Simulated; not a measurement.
Start from `CO[Si](F)(Cl)Cl` and change one atom or group to get `F[Si](Cl)(Cl)I`.

PBE0-D4/def2-TZVP geometries, multiplicity 1. Each molecule was computed in one conformer, which needn't be the lowest.

Elements past krypton have def2 core potentials.

| property | `CO[Si](F)(Cl)Cl` |
| --- | --- |
| HOMO energy (ωB97M-V/def2-TZVPP) / eV | -11.59 |
| LUMO energy (PBE/def2-TZVPP) / eV | -0.55 |
| LUMO energy (B3LYP/def2-TZVPP) / eV | 0.23 |
| HOMO energy (B3LYP/def2-TZVPP) / eV | -8.95 |
| size of the dipole moment (B3LYP/def2-TZVPP) / D | 2.02 |
| HOMO–LUMO gap (PBE0/def2-TZVPP) / eV | 9.74 |

Task: Give the same properties after the change, and the shifts. (Estimate.)

Result: the program gave:
```json
{"property": "HOMO energy (ωB97M-V/def2-TZVPP) / eV", "`F[Si](Cl)(Cl)I`": "-10.45", "shift": "1.14"}
{"property": "LUMO energy (PBE/def2-TZVPP) / eV", "`F[Si](Cl)(Cl)I`": "-2.12", "shift": "-1.57"}
{"property": "LUMO energy (B3LYP/def2-TZVPP) / eV", "`F[Si](Cl)(Cl)I`": "-1.48", "shift": "-1.71"}
{"property": "HOMO energy (B3LYP/def2-TZVPP) / eV", "`F[Si](Cl)(Cl)I`": "-8.05", "shift": "0.90"}
{"property": "size of the dipole moment (B3LYP/def2-TZVPP) / D", "`F[Si](Cl)(Cl)I`": "0.83", "shift": "-1.19"}
{"property": "HOMO–LUMO gap (PBE0/def2-TZVPP) / eV", "`F[Si](Cl)(Cl)I`": "7.09", "shift": "-2.65"}
```

With PBE0 the HOMO rises by 0.89 eV and the LUMO falls by 1.76 eV, so the gap narrows by about 2.65 eV. PBE moves the HOMO by 0.46 eV and ωB97M-V by 1.14 eV. The zero-point energy changes by -110.3 kJ/mol with -12 modes. Dipoles are sizes alone; their direction can turn.

B3LYP here is the variant with VWN-RPA as its local correlation; programs differ in this.

Spin–orbit coupling is left out; it splits and shifts lone-pair levels of the heavy atoms by tenths of an eV.

Positive LUMOs are unbound, so they and the gaps depend on the basis.

Wall-clock times of runs on species here (5 to 9 atoms): PBE0-D4/def2-TZVPP single point (2 runs), 2.4 to 3.1 s each; B97M-V/def2-TZVPP single point (2 runs), 4.8 to 5.5 s each; wB97M-V/def2-TZVPP single point (2 runs), 7 to 9.5 s each; PBE0-D4/def2-TZVP relaxation (2 runs), 23 s each; PBE0-D4/def2-TZVP vibrational analysis (2 runs), 89 s to 1.7 min each. They ran on 4 threads of Intel Xeon at 2.8 GHz (where recorded). Some hosts were shared, and the program was a development build.
